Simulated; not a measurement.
Reactions of BH$_{6}$NSeSi, SMILES `NB[SiH2][SeH]`.

Calculated with an electronic-structure code (gas phase, PBE0-D4/def2-TZVP geometries, no zero-point term in ΔE). CCSD(T)/CBS adds triple-zeta CCSD(T) − MP2 to the extrapolated MP2 energy (def2 sets, frozen cores). This one scheme is used for every species. Functionals use def2-TZVPP. For Se outer-core shells are correlated without core-valence functions, which leaves a few kJ/mol of doubt a bond. Scalar relativity is left out up to krypton. One conformer a species, not always the lowest.

| reaction | CCSD(T)/CBS(def2) (kcal/mol) |
| --- | --- |
| `NB[SiH2][SeH]` + NH₃ → `NB[SiH2]N` + H₂Se | ? |
| `NB[SiH2][SeH]` + `CB(Cl)Cl` → `CB(Cl)[SeH]` + `NB[SiH2]Cl` | -3.9 |
| `NB[SiH2][SeH]` + H₂O → `NB[SiH2]O` + H₂Se | -2.0 |
| `NB[SiH2][SeH]` + `ClC1=NCO1` → `[SeH]C1=NCO1` + `NB[SiH2]Cl` | -11.8 |

Q: Fill in the missing values. (Best estimate.)

A: Computed: `NB[SiH2][SeH]` + NH₃ → `NB[SiH2]N` + H₂Se: +8.3 kcal/mol.

Largest T1 diagnostic: 0.014, for `ClC1=NCO1`.

Wall-clock times of runs on species here: PBE0-D4/def2-TZVP vibrational analysis (9 runs), 0.8 s to 2.1 min each. They ran on 2 to 4 threads of various AMD EPYC and Arm Neoverse processors (where recorded). Some shared hosts; development build.
